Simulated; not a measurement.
Reaction (formal exchange of groups at a B–Sn bond): `C[B]([SiH3])[SnH3]` + `CSCF` → `CB(C)[SiH3]` + `FC[S][SnH3]`

Gas-phase electronic energies from the program, PBE0-D4/def2-TZVP geometries. CCSD(T)/CBS adds triple-zeta CCSD(T) − MP2 to the extrapolated MP2 energy (def2 sets, frozen cores). Functionals use def2-TZVPP. def2 core potentials past Kr. For Sn outer-core shells are correlated without core-valence functions, which leaves a few kJ/mol of doubt a bond. One conformer a species, not always the lowest.

| level | ΔE (kcal/mol) |
| --- | --- |
| ωB97X-V | -26.0 |
| B2PLYP | -26.4 |
| PBE0 | -25.7 |
| HF/def2-QZVPP | -28.2 |

Problem. What does CCSD(T)/CBS give? (Estimate.)

Solution. The calculation gave: -25.6 kcal/mol. The listed levels differ from it by -0.4, -0.8, -0.1, -2.6 kcal/mol.

Largest T1 diagnostic among the species: 0.014.

In def2-TZVPP, CCSD(T) changes the Hartree–Fock value by +3.0 kcal/mol (the triples alone add +0.2 kcal/mol) and MP2 changes it by +2.1 kcal/mol. From PBE to PBE0 (25 % exact exchange), in def2-TZVPP and without D4, ΔE moves by −0.8 kcal/mol.

CCSD(T)/CBS has its own doubt, a few kJ/mol and more with outer-core shells, so smaller differences from it don't rank the levels.

Wall times of runs on species here (9 to 13 atoms): PBE0-D4/def2-TZVPP single point (4 runs), 2.2 to 4.2 s each; PBE0-D4/def2-TZVP vibrational analysis (2 runs), 1.8 to 2.3 min each. They ran on 2 to 4 threads of various AMD EPYC and Arm Neoverse processors. The hosts were shared, and the program was a development build.
